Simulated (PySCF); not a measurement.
## A survey of ¹⁷O NMR shifts

Computed data (PySCF): NMR shieldings at PBE0/pcSseg-1/GIAO, GFN2-xTB structure. No solvent, equivalent nuclei averaged, non-relativistic Hamiltonian, one computed conformer.

Shieldings were converted by a linear fit to measured shifts: ¹⁷O (scatter 10.7 ppm rms, 12.2 ppm with the 3 outliers that the fit left out vs liquid water, solution or neat liquid). Occasional misses reach two or three times the rms, and more in compound classes unlike the fitted ones.

(1) Give the ¹⁷O shifts of `C=CC[Si@@H](Cl)[C@H](C)OC`, `C=C[C@@H]1C[C@H](C(=O)Cl)[C@H]1C`, `C=C/C(C(=O)Cl)=C(\C)CC`, `N#C[C@@]1(COC=O)O[C@@H]1F`.

(2) Order these by ¹⁷O shift, lowest first.
A. C=C[C@@]1(C(=O)Cl)CC1(C)C
B. CC[Si@@H]1CC[C@H](Cl)CO1
C. C[Si@H]([SiH2]O[SiH3])S[SiH2][SiH3]

## Answers

(1) 
```json
{"compound": "C=CC[Si@@H](Cl)[C@H](C)OC", "environment": "ether oxygen", "δ (ppm)": "-18.3"}
{"compound": "C=C[C@@H]1C[C@H](C(=O)Cl)[C@H]1C", "environment": "carbonyl oxygen", "δ (ppm)": "480.0"}
{"compound": "C=C/C(C(=O)Cl)=C(\\C)CC", "environment": "carbonyl oxygen", "δ (ppm)": "495.2"}
{"compound": "[N:1]#[C:2][C@@:3]1([CH2:4][O:5][CH:6]=[O:7])[O:8][C@@H:9]1[F:10]", "environment": "O7: ester carbonyl oxygen", "δ (ppm)": "367.4"}
{"compound": "[N:1]#[C:2][C@@:3]1([CH2:4][O:5][CH:6]=[O:7])[O:8][C@@H:9]1[F:10]", "environment": "O5: ester alkoxy oxygen", "δ (ppm)": "141.7"}
{"compound": "[N:1]#[C:2][C@@:3]1([CH2:4][O:5][CH:6]=[O:7])[O:8][C@@H:9]1[F:10]", "environment": "O8: ether oxygen", "δ (ppm)": "62.6"}
```

(2) C (-51.2 ppm, oxygen bonded to 2 Si), B (-19.3 ppm, oxygen bonded to C, Si, in a 6-membered ring), A (468.1 ppm, carbonyl oxygen).

Cost: 7 timed runs behind this (PBE0/pcSseg-1 NMR shielding; inputs of 14 to 22 atoms) needed 28 s to 3.2 min of wall time each (median 48 s), on one thread of Arm Neoverse V2 (where recorded). Some hosts were shared, so the times are rough.
